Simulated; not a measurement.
Results at the PBE0-D4/def2-TZVP geometry: HOMO energy (PBE/def2-TZVPP) -4.96 eV; LUMO energy (ωB97M-V/def2-TZVPP) 2.41 eV; HOMO–LUMO gap (PBE0/def2-TZVPP) 7.11 eV.

Each molecule was computed in one conformer, which needn't be the lowest.

Q: Which molecule gave them?
A. `CC(C)C(C)(C)S`
B. `S[SiH2]C1BC1`
C. `CCCCSCC`
D. `O=C1SC1(F)F`

A: C. The others give `S[SiH2]C1BC1`: -6.11, 0.31, 5.69; `O=C1SC1(F)F`: -6.84, 0.23, 6.25; `CC(C)C(C)(C)S`: -5.42, 2.14, 7.12.

Wall-clock time of a run on species here: PBE0-D4/def2-TZVP vibrational analysis, 2.1 min. It ran on 2 threads of Arm Neoverse V1. Shared host; development build.
